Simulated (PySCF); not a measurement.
Molecule: C4H5 (charge 0, doublet). It need not be the lowest isomer of its formula. SMILES: CC1=C[CH]1
Geometry: optimised at B3LYP-D3(BJ)/def2-TZVP (unnamed code).

Dispersion corrections to the total energy (kcal/mol) from the dftd3 and dftd4 libraries through PySCF: D3(BJ) without and D4 with the three-body term, each with the damping fitted for the functional named.

```json
[
 {"functional": "r2SCAN", "D3(BJ)": "-0.93", "D4": "-0.79"},
 {"functional": "BHLYP", "D3(BJ)": "-4.47", "D4": "-3.56"},
 {"functional": "HSE06", "D3(BJ)": "-2.10", "D4": "(withheld)"},
 {"functional": "BP86", "D3(BJ)": "-5.20", "D4": "(withheld)"},
 {"functional": "CAM-B3LYP", "D3(BJ)": "-2.52", "D4": "(withheld)"},
 {"functional": "HF", "D3(BJ)": "-30.04", "D4": "-12.67"},
 {"functional": "B2GP-PLYP", "D3(BJ)": "-1.94", "D4": "-1.32"}
]
```

Q: Complete the blanks.

A: 
- HSE06, D4: -2.46
- BP86, D4: -4.17
- CAM-B3LYP, D4: -2.66
